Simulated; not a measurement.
The same path of C$_{2}$H$_{8}$AlNOSi (14 atoms, charge 0, multiplicity 1) was run twice with different band settings. Lost on the way: N2–C3, C3–H10. Made: N2–H10, C3–Al5.

The calculation used RKS PBE-D4/STO-3G.

Relaxed end points:

```xyz
14
Properties=species:S:1:pos:R:3
C -1.721 0.533 -1.428
N -0.718 0.141 -0.376
C -1.364 -0.328 0.832
O -2.615 -0.398 1.001
Al 1.056 0.242 -0.594
Si 2.362 -0.435 1.166
H -1.621 -0.087 -2.345
H -2.722 0.359 -0.970
H -1.623 1.602 -1.713
H -0.584 -0.619 1.601
H 1.490 0.769 -1.940
H 3.785 -0.252 0.915
H 2.187 -1.847 1.483
H 2.073 0.291 2.397
```

```xyz
14
Properties=species:S:1:pos:R:3
C -1.687 1.054 -1.188
N -0.761 0.541 -0.133
C -0.949 -1.414 0.288
O -2.060 -1.739 0.681
Al 0.706 -0.584 -0.373
Si 2.320 -0.427 1.257
H -1.560 0.446 -2.108
H -2.755 0.990 -0.875
H -1.475 2.118 -1.451
H -0.906 1.100 0.752
H 0.941 -0.955 -1.819
H 3.477 0.359 0.845
H 2.855 -1.720 1.666
H 1.842 0.200 2.484
```

Common settings: movable images 7; climbing image yes; spring 5.0 eV/Å²; optimiser quadratic models (default); force threshold 0.05 eV/Å; end points relaxed.

| run | start path | iteration limit |
| --- | --- | --- |
| 1 | through a guess of the saddle point | 48 |
| 2 | straight line | 60 |

Q: What does each run give, and how far can it be trusted?

A: Run 1: converged after 22 iterations, highest image 3.481 eV above the first end. Neighbouring images differ by up to 2.6 eV, so the band resolves the path poorly. A vibrational analysis at the climbing image gives one clearly imaginary mode, 1688i cm⁻¹: a first-order saddle point.
Run 2: converged after 22 iterations, highest image 3.481 eV above the first end. Neighbouring images differ by up to 2.6 eV, so the band resolves the path poorly. Another band between the same ends (7 images) ends at a top of the same energy, where a vibrational analysis finds 1 clearly imaginary mode.
The orbitals stay closed-shell, which can raise the energy where a bond breaks towards radicals; this wasn't checked here. Limits of this set-up: minimal basis.

Wall time of the runs: PBE-D4/STO-3G relaxation (2 runs, 14 atoms), 86 s to 2.8 min each; PBE-D4/STO-3G vibrational analysis, 3.3 min; PBE-D4/STO-3G path search (2 runs, 14 atoms), 8.9 to 9 min each. They ran on one thread of Arm Neoverse V1. Launch command: `dft run input.yaml --threads 1 --pin off --max-ram 2048MiB --backend cpu --events-out ev --progress --plain --runs-dir out`. Each time covers all that its run computed. The hosts were shared, and the program was a development build.
